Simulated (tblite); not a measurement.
A structure optimised at GFN2-xTB (Å):
```
atom  x, y, z in Å
C1     4.5040   -0.4580    0.1810
C2     3.3275   -0.6576    0.3243
Si3    1.5144   -0.9700    0.5463
C4     0.6684    0.4702   -0.3225
C5    -0.6464    0.6280   -0.3968
S6    -1.7966   -0.5003    0.3137
Si7   -3.6525    0.4439   -0.2292
H8     5.5339   -0.2804    0.0541
H9     1.2080   -0.9776    1.9812
H10    1.1735   -2.2474   -0.0901
H11    1.2813    1.2265   -0.7961
H12   -1.1114    1.4646   -0.9021
H13   -4.6561   -0.4398    0.3321
H14   -3.6562    1.7797    0.3584
H15   -3.6961    0.5262   -1.6855
```

Neutral, closed shell.

(1) Read off the bonds between heavy atoms and their formal orders.

(2) Write the SMILES.

(3) What is the point group of this geometry?

(4) Classify the heavy atoms.

(5) What is the arrangement about Si3?

(6) What is the arrangement about C4?

Answers

(1) C1–C2 1.20 Å (triple); C2–Si3 1.85 Å (single); Si3–C4 1.88 Å (single); C4–C5 1.33 Å (double); C5–S6 1.76 Å (single); S6–Si7 2.15 Å (single). Bonds to hydrogen (Å): C1–H8 1.05; Si3–H9 1.47; Si3–H10 1.47; C4–H11 1.08; C5–H12 1.08; Si7–H13 1.45; Si7–H14 1.46; Si7–H15 1.46.

(2) `C#C[SiH2]/C=C\S[SiH3]`, C4H8SSi2. Among its features: alkyne, C=C double bond, Si–H bond and C–Si bond.

(3) Cs (tolerance 0.08 Å).

(4) C1: terminal alkyne carbon; C2: alkyne carbon; Si3: SiH2 silicon; C4: alkene CH carbon; C5: alkene CH carbon; S6: sulfur bonded to C and Si; Si7: SiH3 silicon.

(5) It has 4 neighbours (C2, C4, H9, H10) and is distorted tetrahedral (angles from 104.8° to 111.8°).

(6) It has 3 neighbours (Si3, C5, H11) and is planar (angles 124.2°, 118.8° and 117.0°, sum 360.0°, 0.00 Å off the plane of its three neighbours).

The numbers are calculated, not measured.

Time and hardware: the GFN2-xTB geometry optimisation behind this (15 atoms in its input) took 0.32 s on one thread of Arm Neoverse V1, with a peak memory of 0.17 GiB. The host was shared with other jobs, which can slow a run.
